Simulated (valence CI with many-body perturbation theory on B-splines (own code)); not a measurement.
# E1 transitions of Ac6+

Computed by relativistic CI+MBPT: five valence electrons over a frozen Dirac-Fock core [Xe] 4f14 5d10, radial functions for each j: 11 s, 11 p, 10 d, 8 f, 5 g, 2 h, with the one-electron correlation potential Σ1, the two-electron term Σ2, the three-electron term Σ3, Breit, model QED; selected CI, second order for the rest, scaled by the run's own slope (own B-spline code, finite nucleus).

Against measured spectra of neutral and singly charged lanthanides and actinides this method errs by a few hundred cm⁻¹ within a configuration and by up to about 5,000 between configurations. No measured levels were compared; by estimate levels hold to about 250 cm⁻¹ or 0.2 % of their energy and the worst to 1 %, as in measured heavy ions of charge 2 to 7; those with d or f electrons hold less well. Among the levels kept, up to 2300 cm⁻¹ of a level comes from second order outside the variational space, and about a tenth of that is noise between levels of different J, which matters for small intervals.

Lines 51 to 100 of 529 in falling wavelength, among levels below 395220 cm⁻¹, chosen from the strongest by gf and those to the six lowest levels. Wavelengths and rates use the calculated energies, so an error of 400 cm⁻¹ moves a line at 195.4 nm by 0.78 % and its rate by three times that or more. Electric multipoles are in the length gauge, E1 and E2 with the static RPA response of the core. Weak lines are less certain than strong ones. Lines between different terms over intervals too small for the method are left out, as are lines whose strength nearly cancels. Where a level lies close to another of its J and parity, the split of strength between their lines is uncertain. The highest levels of a list are the least certain.

Levels are named by their leading jj configuration (3d3/2^4 stands for four electrons in 3d with j = 3/2), which in mixed levels can hold well under half, so a name can repeat and another be missing. Letters in brackets count levels of one name in rising energy.

```
λ vac (nm)                               Upper                                Lower   A (s⁻¹)  S (a.u.) with core polarisation  S without
     195.4      (6s^2 6p1/2 6p3/2 6d5/2) J=9/2      (5f7/2 6s^2 6p1/2 6p3/2) J=11/2  1.41e+08                         5.20e+00   5.97e+00
     193.9  (6s^2 6p1/2 6p3/2 7p1/2) J=3/2 [b]      (6s^2 6p1/2 6p3/2 7s) J=3/2 [b]  7.69e+07                         1.11e+00   1.18e+00
     193.3      (6s 6p1/2^2 6p3/2 6d3/2) J=7/2           (6s^2 6p3/2^2 6d5/2) J=9/2  1.97e+07                         5.61e-01   6.75e-01
     193.3      (5f5/2 6s 6p1/2^2 6p3/2) J=9/2          (5f7/2 6s^2 6p3/2^2) J=11/2  1.81e+07                         6.46e-01   7.36e-01
     192.6  (6s 6p1/2^2 6p3/2 6d3/2) J=3/2 [a]   (5f5/2 6s 6p1/2^2 6p3/2) J=3/2 [a]  4.31e+07                         6.08e-01   7.30e-01
     191.7  (5f7/2 6s^2 6p1/2 6d3/2) J=9/2 [c]          (5f7/2^2 6s^2 6p1/2) J=11/2  1.89e+07                         6.58e-01   7.53e-01
     191.6      (6s 6p1/2^2 6p3/2 6d3/2) J=1/2   (5f5/2 6s 6p1/2^2 6p3/2) J=3/2 [a]  7.78e+07                         5.40e-01   6.48e-01
     191.2      (6s 6p1/2^2 6p3/2 6d3/2) J=5/2   (5f5/2 6s 6p1/2^2 6p3/2) J=5/2 [a]  5.02e+07                         1.04e+00   1.26e+00
     190.3  (6s^2 6p1/2 6p3/2 6d5/2) J=7/2 [a]   (5f7/2 6s^2 6p1/2 6p3/2) J=7/2 [a]  1.94e+07                         5.28e-01   6.12e-01
     189.1      (6s^2 6p3/2^2 6d5/2) J=5/2 [a]       (5f7/2 6s^2 6p3/2^2) J=7/2 [b]  1.06e+08                         2.11e+00   2.43e+00
     188.7  (5f5/2 5f7/2 6s^2 6p1/2) J=3/2 [b]      (6s^2 6p1/2 6p3/2 7s) J=3/2 [a]  9.90e+07                         1.31e+00   1.40e+00
     188.0  (6s^2 6p1/2 6p3/2 6d5/2) J=7/2 [a]   (5f7/2 6s^2 6p1/2 6p3/2) J=9/2 [a]  3.62e+07                         9.49e-01   1.09e+00
     187.0  (6s 6p1/2^2 6p3/2 6d3/2) J=3/2 [a]   (5f5/2 6s 6p1/2^2 6p3/2) J=5/2 [a]  6.80e+07                         8.78e-01   1.05e+00
     186.9      (5f5/2 6s^2 6p1/2 6d5/2) J=9/2  (5f5/2 5f7/2 6s^2 6p1/2) J=11/2 [a]  6.43e+07                         2.07e+00   2.35e+00
     186.8      (6s 6p1/2^2 6p3/2 6d3/2) J=5/2   (5f5/2 6s 6p1/2^2 6p3/2) J=7/2 [a]  1.12e+08                         2.15e+00   2.57e+00
     185.4  (5f5/2 5f7/2 6s^2 6p1/2) J=3/2 [c]          (6s^2 6p1/2 6p3/2 7s) J=5/2  1.75e+08                         2.20e+00   2.34e+00
     185.4  (6s^2 6p1/2 6p3/2 7p3/2) J=3/2 [a]   (5f5/2 6s 6p1/2^2 6p3/2) J=5/2 [a]  3.79e+07                         4.77e-01   5.72e-01
     183.6      (6s 6p1/2^2 6p3/2 6d3/2) J=7/2       (5f5/2 6s 6p1/2^2 6p3/2) J=9/2  1.31e+08                         3.19e+00   3.77e+00
     183.6          (6s^2 6p3/2^2 6d5/2) J=9/2          (5f7/2 6s^2 6p3/2^2) J=11/2  1.35e+08                         4.13e+00   4.75e+00
     183.0  (6s^2 6p1/2 6p3/2 6d5/2) J=5/2 [a]   (5f7/2 6s^2 6p1/2 6p3/2) J=7/2 [a]  3.83e+07                         6.95e-01   7.96e-01
     182.8          (6s^2 6p3/2^2 6d5/2) J=7/2           (5f7/2 6s^2 6p3/2^2) J=9/2  1.26e+08                         3.04e+00   3.47e+00
     181.6      (6s 6p1/2^2 6p3/2 6d5/2) J=3/2   (5f7/2 6s 6p1/2^2 6p3/2) J=5/2 [a]  1.84e+08                         2.18e+00   2.58e+00
     181.1          (6s^2 6p3/2^2 6d5/2) J=7/2           (5f5/2 6s^2 6p3/2^2) J=7/2  2.49e+07                         5.84e-01   6.63e-01
     179.9      (6s 6p1/2^2 6p3/2 6d3/2) J=7/2   (5f5/2 6s 6p1/2^2 6p3/2) J=7/2 [a]  4.75e+07                         1.09e+00   1.30e+00
     179.7  (6s^2 6p1/2 6p3/2 6d3/2) J=5/2 [b]   (5f5/2 6s^2 6p1/2 6p3/2) J=5/2 [b]  2.63e+07                         4.52e-01   5.23e-01
     179.4      (5f5/2 6s^2 6p1/2 6d5/2) J=7/2   (5f5/2 5f7/2 6s^2 6p1/2) J=7/2 [a]  2.62e+07                         5.98e-01   6.71e-01
     178.8  (6s^2 6p1/2 6p3/2 7p1/2) J=3/2 [b]          (6s^2 6p1/2 6p3/2 7s) J=5/2  2.55e+08                         2.88e+00   3.07e+00
     177.9      (5f5/2 6s^2 6p1/2 6d5/2) J=7/2   (5f5/2 5f7/2 6s^2 6p1/2) J=9/2 [a]  7.53e+07                         1.67e+00   1.90e+00
     176.9      (5f5/2 6s^2 6p1/2 6d5/2) J=5/2   (5f5/2 5f7/2 6s^2 6p1/2) J=7/2 [a]  4.37e+07                         7.15e-01   8.07e-01
     176.2      (6s 6p1/2^2 6p3/2 6d5/2) J=9/2      (5f7/2 6s 6p1/2^2 6p3/2) J=11/2  2.12e+08                         5.71e+00   6.71e+00
     174.9          (6s^2 6p3/2^2 6d3/2) J=7/2           (5f5/2 6s^2 6p3/2^2) J=9/2  1.32e+08                         2.79e+00   3.20e+00
     174.8          (6s^2 6p3/2^2 6d5/2) J=9/2           (5f7/2 6s^2 6p3/2^2) J=9/2  1.83e+07                         4.83e-01   5.56e-01
     173.4      (6s^2 6p1/2 6p3/2 6d5/2) J=9/2   (5f7/2 6s^2 6p1/2 6p3/2) J=9/2 [b]  1.90e+07                         4.90e-01   5.57e-01
     170.4      (6s^2 6p3/2^2 6d3/2) J=3/2 [c]       (5f5/2 6s^2 6p3/2^2) J=5/2 [b]  1.07e+08                         1.05e+00   1.19e+00
     169.1  (5f7/2 6s^2 6p1/2 6d3/2) J=9/2 [c]  (5f5/2 5f7/2 6s^2 6p1/2) J=11/2 [a]  1.91e+07                         4.57e-01   5.15e-01
     168.8          (6s^2 6p1/2^2 6d5/2) J=5/2           (5f7/2 6s^2 6p1/2^2) J=7/2  1.46e+08                         2.07e+00   2.35e+00
     167.1      (6s 6p1/2^2 6p3/2 6d5/2) J=5/2   (5f7/2 6s 6p1/2^2 6p3/2) J=7/2 [a]  1.93e+08                         2.67e+00   3.11e+00
     167.0  (6s^2 6p1/2 6p3/2 6d5/2) J=7/2 [b]   (5f7/2 6s^2 6p1/2 6p3/2) J=9/2 [c]  1.62e+08                         2.98e+00   3.39e+00
     166.9  (6s^2 6p1/2 6p3/2 6d3/2) J=3/2 [b]   (5f5/2 6s^2 6p1/2 6p3/2) J=5/2 [b]  7.02e+07                         6.45e-01   7.31e-01
     166.1  (5f5/2 5f7/2 6s^2 6p1/2) J=3/2 [c]      (6s^2 6p1/2 6p3/2 7s) J=3/2 [a]  6.71e+07                         6.07e-01   6.35e-01
     165.5          (6s^2 6p3/2^2 6d3/2) J=5/2           (5f5/2 6s^2 6p3/2^2) J=7/2  9.15e+07                         1.23e+00   1.39e+00
     165.1  (6s^2 6p1/2 6p3/2 6d5/2) J=3/2 [c]   (5f7/2 6s^2 6p1/2 6p3/2) J=5/2 [b]  1.01e+08                         8.96e-01   1.02e+00
     164.9  (6s^2 6p1/2 6p3/2 6d5/2) J=5/2 [b]   (5f5/2 6s^2 6p1/2 6p3/2) J=7/2 [b]  1.19e+08                         1.58e+00   1.82e+00
     163.5      (6s 6p1/2^2 6p3/2 6d5/2) J=9/2       (5f5/2 6s 6p1/2^2 6p3/2) J=9/2  2.87e+07                         6.18e-01   7.15e-01
     163.2          (6s^2 6p3/2^2 6d3/2) J=5/2       (5f5/2 6s^2 6p3/2^2) J=5/2 [a]  3.68e+07                         4.74e-01   5.26e-01
     163.2      (6s^2 6p3/2^2 6d3/2) J=3/2 [b]           (5f7/2 6s^2 6p3/2^2) J=5/2  1.05e+08                         8.96e-01   1.03e+00
     162.5      (6s^2 6p3/2^2 6d5/2) J=5/2 [a]       (5f7/2 6s^2 6p3/2^2) J=7/2 [a]  3.96e+07                         5.04e-01   5.74e-01
     161.4      (6s^2 6p3/2^2 6d3/2) J=3/2 [a]       (5f5/2 6s^2 6p3/2^2) J=5/2 [a]  6.79e+07                         5.64e-01   6.25e-01
     160.7  (6s^2 6p1/2 6p3/2 7p1/2) J=3/2 [b]      (6s^2 6p1/2 6p3/2 7s) J=3/2 [a]  5.43e+07                         4.45e-01   4.68e-01
     159.1  (6s^2 6p1/2 6p3/2 6d3/2) J=5/2 [b]   (5f7/2 6s^2 6p1/2 6p3/2) J=7/2 [a]  1.10e+08                         1.31e+00   1.48e+00
```

The calculation behind this needed 15 min of wall time on one thread of Intel Xeon at 2.3 GHz. The host was shared, so the time is rough.
